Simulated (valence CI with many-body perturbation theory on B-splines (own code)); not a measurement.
## Forbidden lines of Th⁷⁵⁺

Computed by valence CI with perturbative core correlation (CI+MBPT): five valence electrons over a frozen Dirac-Fock core [Ne], a basis of 11 s, 11 p, 10 d, 8 f, 5 g, 2 h functions for each j, with the one-electron correlation potential Σ1, the two-electron term Σ2, the three-electron term Σ3, Breit, model QED; selected CI, second order for the rest, scaled by the run's own slope (own B-spline code, finite nucleus).

The last digits are not significant, and no measured levels were compared; by estimate large intervals hold to a few tenths of a per cent, small ones and those within an open d or f shell to about a per cent. Among the levels kept, up to 3300 cm⁻¹ of a level comes from second order outside the variational space, and about a tenth of that is noise between levels of different J, which matters for small intervals.

Lines 1 to 32 of 32 in falling wavelength, among levels below 22480 × 10³ cm⁻¹, chosen from the decays that carry over 1 % of a level's rate. Wavelengths and rates use the calculated energies. Electric multipoles are in the length gauge, E1 and E2 with the static RPA response of the core. S is in atomic units (e²a₀⁴ for E2 and M2, e²a₀⁶ for E3), for M1 in squared Bohr magnetons. Weak lines are less certain than strong ones. Lines between different terms over intervals too small for the method are left out, as are lines whose strength nearly cancels.

Levels are named by their leading jj configuration (3d3/2^4 stands for four electrons in 3d with j = 3/2), which in mixed levels can hold well under half, so a name can repeat and another be missing. Letters in brackets count levels of one name in rising energy.

```tsv
λ vac (nm)	Upper	Lower	Type	A (s⁻¹)	S (a.u.)
6.141	(3s^2 3p1/2 3p3/2 3d5/2) J=9/2	(3s^2 3p1/2 3p3/2 3d3/2) J=7/2	M1	4.68e+07	4.02e+00
1.405	(3s^2 3p3/2^2 3d5/2) J=7/2	(3s^2 3p1/2 3p3/2 3d5/2) J=7/2 [b]	M1	6.23e+08	5.13e-01
1.402	(3s^2 3p3/2^2 3d5/2) J=9/2	(3s^2 3p1/2 3p3/2 3d5/2) J=7/2 [b]	M1	1.93e+09	1.97e+00
1.398	(3s^2 3p1/2 3p3/2 3d5/2) J=7/2 [a]	(3s^2 3p1/2^2 3d5/2) J=5/2	M1	3.98e+09	3.22e+00
1.373	(3s^2 3p1/2 3p3/2 3d5/2) J=9/2	(3s^2 3p1/2^2 3d5/2) J=5/2	E2	1.72e+08	7.50e-04
1.371	(3s^2 3p1/2 3p3/2 3d3/2) J=5/2 [a]	(3s^2 3p1/2^2 3d3/2) J=3/2	M1	2.20e+09	1.26e+00
1.366	(3s^2 3p3/2^2 3d5/2) J=7/2	(3s^2 3p1/2 3p3/2 3d5/2) J=5/2 [a]	M1	3.33e+09	2.51e+00
1.364	(3s^2 3p1/2 3p3/2^2) J=3/2	(3s^2 3p1/2^2 3p3/2) J=3/2	M1	6.80e+09	2.56e+00
1.364	(3s^2 3p1/2 3p3/2^2) J=3/2	(3s^2 3p1/2^2 3p3/2) J=3/2	E2	9.50e+07	1.60e-04
1.363	(3s^2 3p1/2 3p3/2 3d3/2) J=1/2 [a]	(3s^2 3p1/2^2 3d3/2) J=3/2	M1	4.31e+09	8.09e-01
1.360	(3s^2 3p3/2^2 3d5/2) J=5/2 [a]	(3s^2 3p1/2 3p3/2 3d5/2) J=3/2 [b]	M1	2.46e+09	1.38e+00
1.359	(3s^2 3p3/2^3) J=3/2	(3s^2 3p1/2 3p3/2^2) J=1/2	M1	1.70e+09	6.33e-01
1.356	(3s^2 3p3/2^2 3d5/2) J=7/2	(3s^2 3p1/2 3p3/2 3d5/2) J=9/2	M1	8.01e+08	5.93e-01
1.354	(3s^2 3p3/2^2 3d5/2) J=9/2	(3s^2 3p1/2 3p3/2 3d5/2) J=9/2	M1	2.83e+09	2.61e+00
1.348	(3s^2 3p1/2 3p3/2 3d3/2) J=7/2	(3s^2 3p1/2^2 3d3/2) J=3/2	E2	2.02e+08	6.41e-04
1.343	(3s^2 3p1/2 3p3/2^2) J=5/2	(3s^2 3p1/2^2 3p3/2) J=3/2	M1	1.14e+09	6.16e-01
1.343	(3s^2 3p1/2 3p3/2^2) J=5/2	(3s^2 3p1/2^2 3p3/2) J=3/2	E2	3.45e+08	8.06e-04
1.336	(3s^2 3p3/2^2 3d5/2) J=1/2	(3s^2 3p1/2 3p3/2 3d5/2) J=3/2 [a]	M1	6.26e+09	1.11e+00
1.333	(3s^2 3p3/2^2 3d5/2) J=7/2	(3s^2 3p1/2 3p3/2 3d5/2) J=7/2 [a]	M1	2.19e+09	1.54e+00
1.331	(3s^2 3p3/2^2 3d5/2) J=9/2	(3s^2 3p1/2 3p3/2 3d5/2) J=7/2 [a]	M1	2.21e+09	1.93e+00
1.330	(3s^2 3p3/2^3) J=3/2	(3s^2 3p1/2 3p3/2^2) J=5/2	M1	1.80e+09	6.29e-01
1.330	(3s^2 3p3/2^3) J=3/2	(3s^2 3p1/2 3p3/2^2) J=5/2	E2	5.51e+08	8.19e-04
1.314	(3s^2 3p1/2 3p3/2^2) J=1/2	(3s^2 3p1/2^2 3p3/2) J=3/2	M1	3.64e+09	6.13e-01
1.314	(3s^2 3p1/2 3p3/2^2) J=1/2	(3s^2 3p1/2^2 3p3/2) J=3/2	E2	2.72e+08	1.91e-04
1.310	(3s^2 3p3/2^3) J=3/2	(3s^2 3p1/2 3p3/2^2) J=3/2	M1	7.28e+09	2.43e+00
1.307	(3s^2 3p3/2^2 3d5/2) J=5/2 [a]	(3s^2 3p1/2 3p3/2 3d5/2) J=5/2 [a]	M1	4.88e+08	2.43e-01
1.301	(3s^2 3p3/2^2 3d5/2) J=5/2 [a]	(3s^2 3p1/2 3p3/2 3d5/2) J=3/2 [a]	M1	6.29e+08	3.08e-01
1.299	(3s^2 3p3/2^2 3d5/2) J=5/2 [a]	(3s^2 3p1/2 3p3/2 3d5/2) J=9/2	E2	2.66e+08	5.27e-04
1.278	(3s^2 3p3/2^2 3d5/2) J=5/2 [a]	(3s^2 3p1/2 3p3/2 3d5/2) J=7/2 [a]	M1	3.87e+09	1.79e+00
0.8507	(3s 3p1/2^2 3p3/2 3d3/2) J=7/2	(3s^2 3p1/2^2 3p3/2) J=3/2	E2	1.24e+09	3.93e-04
0.8454	(3s 3p1/2^2 3d3/2^2) J=5/2	(3s^2 3p1/2^2 3d3/2) J=3/2	E2	2.64e+09	6.12e-04
0.8297	(3s 3p1/2^2 3d3/2^2) J=1/2	(3s^2 3p1/2^2 3d3/2) J=3/2	E2	1.99e+09	1.40e-04
```

The calculation behind this took 2.8 min on one thread of Arm Neoverse V1. The host was shared, so the time is rough.
